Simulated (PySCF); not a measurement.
Predicted microwave data (PySCF 2.14.0, PBE0-D3(BJ)/def2-SVP geometry optimisation, gas phase) for one isomer of C5H12BN:

```
Rotational constants : A = 4841, B = 1426, C = 1259 MHz
Dipole components    : |μa| = 1.40 D, |μb| = 1.04 D, |μc| = 0.09 D
Inertial defect      : -57.43 u·Å²
κ                    : -0.91
```

**Question.** Which candidate fits, each taken in the one conformer that was computed?
A. `[NH2:1][BH:2][CH:3]1[CH2:4][CH2:5][CH2:6][CH2:7]1` with N1–B2–C3–C4 122°, B2–C3–C4–C5 164°, C3–C4–C5–C6 -32°, C4–C5–C6–C7 9°, C5–C6–C7–C3 17°
B. `[CH2:1]=[CH:2][CH2:3][BH:4][N:5]([CH3:6])[CH3:7]` with C1–C2–C3–B4 -116°, C2–C3–B4–N5 87°
C. B(CNMe)Me3, `C[N+]#[C-]->B(C)(C)C`
D. `[CH3:1][BH:2][N:3]1[CH2:4][CH2:5][CH2:6][CH2:7]1` with C1–B2–N3–C4 180°, B2–N3–C4–C5 -155°, N3–C4–C5–C6 -37°, C4–C5–C6–C7 38°, C5–C6–C7–N3 -25°
E. `[CH2:1]=[C:2]([CH3:3])[BH:4][N:5]([CH3:6])[CH3:7]` with C1–C2–B4–N5 -54°
F. B(NCMe)Me3 (`CC#N->B(C)(C)C`)

**Answer.** B. It is C=CCBN(C)C, a near-prolate asymmetric top, point group C1. The candidates at the same level (rigid rotor, commonest isotopes):

| SMILES | A (MHz) | B (MHz) | C (MHz) | μa (D) | μb (D) | μc (D) | Δ (u·Å²) | point group | rotor |
| --- | --- | --- | --- | --- | --- | --- | --- | --- | --- |
| NBC1CCCC1 | 5935 | 1535 | 1340 | 1.50 | 0.06 | 1.20 | -37.29 | near Cs | near-prolate asymmetric top |
| CC#N->B(C)(C)C | 3830 | 1340 | 1339 | 7.05 | 0.00 | 0.00 | -131.75 | – | – |
| C[N+]#[C-]->B(C)(C)C | 3824 | 1315 | 1314 | 6.40 | 0.00 | 0.00 | -131.96 | C3v | prolate symmetric top |
| CBN1CCCC1 | 5729 | 1784 | 1449 | 1.84 | 0.91 | 0.01 | -22.64 | C1 | asymmetric top |
| C=CCBN(C)C | 4841 | 1426 | 1259 | 1.40 | 1.04 | 0.09 | -57.43 | C1 | near-prolate asymmetric top |
| C=C(C)BN(C)C | 4776 | 1489 | 1284 | 1.37 | 0.56 | 0.63 | -51.74 | C1 | asymmetric top |

`C[N+]#[C-]->B(C)(C)C` has A 21 % too low; `CBN1CCCC1` has B 25 % too high; `CC#N->B(C)(C)C` has A 21 % too low; `C=C(C)BN(C)C` has B 4 % too high; `NBC1CCCC1` has A 23 % too high. No structure here is proved a minimum.

Time and hardware: 6 timed runs behind this (PBE0-D3(BJ)/def2-SVP geometry optimisation; inputs of 19 atoms) took 66 s to 1.8 min of wall time each (median 80 s), on one thread of Arm Neoverse V1 or Arm Neoverse V2 (where recorded). Some hosts were shared with other jobs.
